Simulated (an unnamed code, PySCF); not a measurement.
bromotrifluoromethane (CBrF3), SMILES FC(F)(Br)F. Atoms are numbered in the order given.

```xyz
5

F     -1.0784    -0.6226    -1.2766
C      0.0000     0.0000    -0.8233
F      0.0000     1.2452    -1.2766
F      1.0784    -0.6226    -1.2766
Br     0.0000     0.0000     1.1260
```

Geometry optimised at B3LYP-D3(BJ)/def2-SVP.

Vertical ionisation energy (IE) and electron affinity (EA) in eV. Rows of orbital energies are one-electron estimates. Where ΔSCF, EOM or ADC give a negative EA the extra electron is unbound and the value depends on the basis.

```json
[
 {"level": "−ε(HOMO), −ε(LUMO), M06-2X/def2-TZVP (PySCF)", "IE": "?", "EA": "?"},
 {"level": "ΔSCF, PBE0/def2-TZVPD (unnamed code), final states of multiplicity 2 and 2", "IE": "11.83", "EA": "-0.51"}
]
```

Q: Some entries are withheld; supply them. (Estimate from the structure and the level; the computed values follow.)

A: 
- −ε(HOMO), −ε(LUMO), M06-2X/def2-TZVP (PySCF), IE: 10.52
- −ε(HOMO), −ε(LUMO), M06-2X/def2-TZVP (PySCF), EA: 0.11

Q: What vertical singlet–triplet gap does ΔSCF give with PBE0/def2-TZVPD (unnamed code)? (Estimate from the structure and the level; the computed values follow.)

A: 5.56 eV (triplet above singlet where positive).
